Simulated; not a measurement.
The gradient vanishes at this geometry of SOF2 (point group C2v).

```xyz
4

S     -0.2477     0.0000     0.0000
F     -0.4757     0.0000     1.7108
F     -0.4757     0.0000    -1.7108
O      1.1989     0.0000     0.0000
```
Charge 0, spin multiplicity 1.

Task: Minimum or saddle, according to PBE/def2-TZVP, restricted as run?

Result: First-order saddle, 291i cm⁻¹. Modes (cm⁻¹): 291i, 314, 465, 508, 631, 1227. The lowest imaginary mode moves mainly S1, F2, F3. Stepping along it and relaxing lowers the energy by 1.60 eV: the bonds are kept, in a shape that is pyramidal, angles summing to 307° (that point against this one: F–S 1.63 against 1.73 Å; the F–S–F angle smaller by 71°), and the point group is then Cs (minimum).
